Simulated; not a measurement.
CH5Si, charge +1, singlet, geometry from GFN2-xTB (a state made from the parent by changing its charge); B3LYP/def2-SV(P).

The input:
Input:
```yaml
crystal:
  periodic: [false, false, false]
  atoms:
    - {symbol: C, position_ang: [-1.19476327, -0.17728813, -0.00476788]}
    - {symbol: Si, position_ang: [0.65173023, 0.09563058, 0.00161264]}
    - {symbol: H, position_ang: [-1.69142313, 0.43023253, -0.76799749]}
    - {symbol: H, position_ang: [-1.45326107, -1.22436311, -0.19855561]}
    - {symbol: H, position_ang: [-1.64389183, 0.09463170, 0.95500504]}
    - {symbol: H, position_ang: [1.23079025, 1.43340636, 0.03633281]}
    - {symbol: H, position_ang: [1.60214217, -1.00900686, -0.01875446]}
basis:
  gaussian:
    orbitals: def2-SV_P_.json
    fitting: {mean_field: def2-universal-JKFIT}
hamiltonian:
  xc: b3lyp
total_charge: 1
```
The basis file holds def2-SV(P) in the JSON format of the Basis Set Exchange.

Problem. Write the output that the program gives for this input, abridged.

Solution. 
```
Functional definition: B3LYP
293 factors; integrals over basis functions are off by at most 5.3e-2 eV
mean field evaluation 1: about -8973.6740 eV, gradient 6.6e1 eV
mean field evaluation 2: about -8959.9517 eV, gradient 8.5e1 eV
mean field evaluation 4: about -8984.3502 eV, gradient 2.4e0 eV
mean field evaluation 8: about -8984.3688 eV, gradient 9.0e-3 eV
mean field -8984.36882908 eV, -330.1694646447 hartree, gradient 4.0e-5 eV, S^2 0.000000; 0 other end points of the search recorded, 0 dependent functions left out
reference -8984.36902218 eV, -330.1694717409 hartree; 12, 12 occupied and 30, 30 virtual orbitals, 293 factors
Total energy: -8984.36902218 eV, -330.1694717409 hartree
```
